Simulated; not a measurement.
CH5Al2, SMILES `[CH3][Al-][AlH2]` (charge -1, multiplicity 3).

Cartesian coordinates (Å):
SMILES: [CH3][Al-][AlH2]
```xyz
8

C     -1.8073     0.1219     0.0007
Al    -0.0609     0.4469    -0.9611
Al     2.2087    -0.1163    -0.0717
H     -2.4588    -0.5488    -0.5716
H     -1.6382    -0.3320     0.9846
H     -2.3601     1.0563     0.1518
H      3.5728     0.1743    -0.9033
H      2.5438    -0.8023     1.3706
```
Charge -1, spin multiplicity 3.

Task: Give the CASSCF energy and the corrected energy for all-electron SC-NEVPT2@CASSCF(2e,2o)/aug-cc-pVTZ // PBE0-D3(BJ)/def2-TZVPD.

Result: 
```yaml
CASSCF energy: -524.6222 Ha
corrected_energy: -524.9659 Ha
```
